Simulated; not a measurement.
All-electron atom: Ds I in [Rn] 5f14 6d9 7s1 (a chosen configuration; the ground configuration is not known).

Method: Dirac Kohn-Sham, HCTH/407, spin-unpolarised, spherical densities, finite nucleus; open shells fill j = l - 1/2 first; Fermi nuclear charge, rms radius 6.05 fm (estimated from 0.836 A^(1/3) + 0.57 fm); computed with a radial shooting solver on a logarithmic mesh with Libxc functionals.

Energy parts (hartree):
| part | energy |
|---|---|
| total | -45081.6497 |
| kinetic | 63030.5027 |
| electron-nucleus | -123629.5730 |
| Hartree | 16215.2778 |
| exchange-correlation | -697.8573 |

Orbitals (lengths in bohr, moments of r in powers of bohr; <r^-3> diverges for s and p1/2):
| orbital | occ. | eigenvalue (hartree) | <r> | <r^4> | <r^2> | <r^-3> | small-component weight |
|---|---|---|---|---|---|---|---|
| 1s1/2 | 2 | -6693.696 | 0.01017 | 7.029e-08 | 0.0001505 | - | 1.96e-01 |
| 2s1/2 | 2 | -1348.337 | 0.04173 | 8.531e-06 | 0.002142 | - | 4.83e-02 |
| 2p1/2 | 2 | -1313.431 | 0.03253 | 4.481e-06 | 0.001389 | - | 4.89e-02 |
| 2p3/2 | 4 | -953.9938 | 0.04555 | 0.00001273 | 0.002536 | 69090 | 3.74e-02 |
| 3s1/2 | 2 | -359.2726 | 0.1103 | 0.0003064 | 0.01411 | - | 1.69e-02 |
| 3p1/2 | 2 | -342.0888 | 0.1021 | 0.0002476 | 0.01233 | - | 1.70e-02 |
| 3p3/2 | 4 | -255.5380 | 0.1253 | 0.0005252 | 0.01830 | 18620 | 1.36e-02 |
| 3d3/2 | 4 | -228.3486 | 0.1068 | 0.0003169 | 0.01341 | 3373 | 1.35e-02 |
| 3d5/2 | 6 | -213.1871 | 0.1132 | 0.0003843 | 0.01493 | 2280 | 1.28e-02 |
| 4s1/2 | 2 | -101.3197 | 0.2367 | 0.005776 | 0.06353 | - | 6.57e-03 |
| 4p1/2 | 2 | -92.92903 | 0.2322 | 0.005573 | 0.06168 | - | 6.50e-03 |
| 4p3/2 | 4 | -68.43376 | 0.2749 | 0.01067 | 0.08591 | 5412 | 5.18e-03 |
| 4d3/2 | 4 | -55.28368 | 0.2664 | 0.01016 | 0.08176 | 956.6 | 4.95e-03 |
| 4d5/2 | 6 | -51.24204 | 0.2779 | 0.01190 | 0.08873 | 623.6 | 4.67e-03 |
| 4f5/2 | 6 | -33.93876 | 0.2573 | 0.009894 | 0.07647 | 168.8 | 4.32e-03 |
| 4f7/2 | 8 | -32.75734 | 0.2627 | 0.01065 | 0.07954 | 153.4 | 4.21e-03 |
| 5s1/2 | 2 | -25.58692 | 0.4702 | 0.08519 | 0.2476 | - | 2.46e-03 |
| 5p1/2 | 2 | -21.86889 | 0.4785 | 0.09353 | 0.2575 | - | 2.35e-03 |
| 5p3/2 | 4 | -14.95589 | 0.5634 | 0.1791 | 0.3564 | 1518 | 1.82e-03 |
| 5d3/2 | 4 | -9.51680 | 0.5986 | 0.2425 | 0.4063 | 240.5 | 1.58e-03 |
| 5d5/2 | 6 | -8.52562 | 0.6247 | 0.2877 | 0.4422 | 153.3 | 1.47e-03 |
| 5f5/2 | 6 | -2.17174 | 0.7419 | 0.7100 | 0.6432 | 29.50 | 1.03e-03 |
| 5f7/2 | 8 | -1.97281 | 0.7604 | 0.7907 | 0.6763 | 26.25 | 9.89e-04 |
| 6s1/2 | 2 | -4.32691 | 0.9764 | 1.595 | 1.063 | - | 7.00e-04 |
| 6p1/2 | 2 | -3.03057 | 1.049 | 2.203 | 1.233 | - | 6.06e-04 |
| 6p3/2 | 4 | -1.67789 | 1.295 | 5.272 | 1.885 | 273.7 | 4.00e-04 |
| 6d3/2 | 4 | -0.27348 | 1.825 | 29.61 | 3.936 | 23.48 | 2.02e-04 |
| 6d5/2 | 5 | -0.18315 | 2.020 | 49.42 | 4.903 | 13.16 | 1.66e-04 |
| 7s1/2 | 1 | -0.29453 | 2.661 | 107.4 | 8.099 | - | 8.94e-05 |

The highest occupied level is 6d5/2 at -4.984 eV. The electron density at the nucleus is 2.914e+07 e/bohr^3. The density falls to 0.001 e/bohr^3 at r = 4.45 bohr. Summed over all electrons, <r^2> = 79.31 bohr^2, which gives a Langevin (diamagnetic) susceptibility term of -62.8 x 10^-6 cm^3/mol.

The calculation behind this took 0.18 s (wall time) on one thread (processor not recorded).
